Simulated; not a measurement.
# Isomers

Structures of CH$_{3}$OSSi (charge -1), singlet, relaxed at PBE0-D4/def2-TZVPD (vibrations not checked; lower isomers may exist, and structures with a doubtful reference or unclear bonds are left out). Computed with an electronic-structure code (basis: def2-TZVPPD); correlated methods freeze the cores. B3LYP uses VWN-RPA correlation.

(1) Rank them by CCSD(T) energy, lowest first, and give each one's height above the lowest. Links in brackets join atoms within 1.22 times the sum of their covalent radii (1.1 for two metals). (To be estimated.)
A.
CH₃OSSi ([CH2][SiH]1[O][S]1), total charge -1
```
7
angstrom
C -0.4470 1.1765 -0.1940
Si 0.2211 -0.4116 -0.1332
O -0.5867 -1.7604 0.4358
S 0.8134 -1.7397 1.5204
H -1.0952 1.6094 0.5609
H -0.0115 1.8767 -0.9030
H 1.1059 -0.7509 -1.2868
```
B.
CH₃OSSi ([OH][SiH][CH][S]), total charge -1
```
7
angstrom
O -1.0469 1.0592 -0.9727
Si -0.0949 0.9680 0.4199
C 0.7450 -0.6376 0.3362
S 0.9441 -1.5043 -1.0886
H -0.8192 0.2790 -1.5087
H -1.0355 0.8152 1.6023
H 1.3074 -0.9795 1.2116
```
C.
CH₃OSSi ([CH2][Si][O][SH]), total charge -1
```
7
angstrom
C -0.0901 0.8347 0.0204
Si -0.2950 -0.6261 -0.9184
O -0.1478 -1.9823 0.1790
S 0.1949 -1.9274 1.7833
H -0.0104 0.9694 1.0994
H -0.0931 1.7773 -0.5316
H 1.0335 -0.8637 1.7968
```
D.
CH₃OSSi ([CH3][Si]([O])[S]), total charge -1
```
7
angstrom
O 0.5256 -2.2746 0.0677
C 0.3683 0.6065 0.1391
Si -0.4240 -1.0834 -0.1764
S -2.3383 -0.9714 -0.7637
H 0.3203 1.2140 -0.7692
H 1.4084 0.4999 0.4544
H -0.1953 1.1426 0.9082
```

(2) Do PBE-D4, r2SCAN-D4, PBE0-D4, B3LYP-D4, wB97M-V, HF, MP2 give the same order? (Judge from chemistry; the calculation decides.)

The T1 diagnostic stays at or below 0.027. The restricted Hartree–Fock reference is unstable towards an unrestricted one at one or more of these structures.

For scale, one of the runs: CCSD(T)/def2-TZVPPD, 227 basis functions, launched by `dft run in.yaml --threads 2 --pin off --events-out ev --progress --plain --max-ram 4352MiB`. The run took 2.7 min on 2 CPU threads of an Intel Xeon Platinum 8259CL (shared host), with 3.6 GiB of host memory at its peak.

Answers

(1) By the calculation: D (0.0 kJ/mol), B (263.1 kJ/mol), A (318.5 kJ/mol), C (389.4 kJ/mol). Heights count from the lowest.

(2) By the calculation: All do.
